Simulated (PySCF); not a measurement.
Series: adamantane-like sesquioxide and sesquichalcogenide cages. Isolated molecules, 0 K electronic values unless said otherwise. Each species was relaxed from one start; no search for lower structures was made at this level. Multiplicities of some members were assumed. In the def2 sets, heavy atoms carry core potentials.

The numbers are results of ωB97X-D3(BJ)/def2-SVP // B3LYP-D3(BJ)/def2-SVP (PySCF), not measurements. All candidates: neutral, multiplicity 1. 

```
Property          Value
-------------  --------
LUMO            0.78 eV
HOMO–LUMO gap  11.42 eV
dipole moment    0.00 D
```

Name which member has these values.
(A) Bi4O6
(B) P4O6
(C) As4Se6
(D) Sb4O6

B, P4O6. The others give As4Se6: -0.94 eV, 8.37 eV, 0.00 D; Sb4O6: 0.46 eV, 10.18 eV, 0.00 D; Bi4O6: 0.65 eV, 9.98 eV, 0.00 D
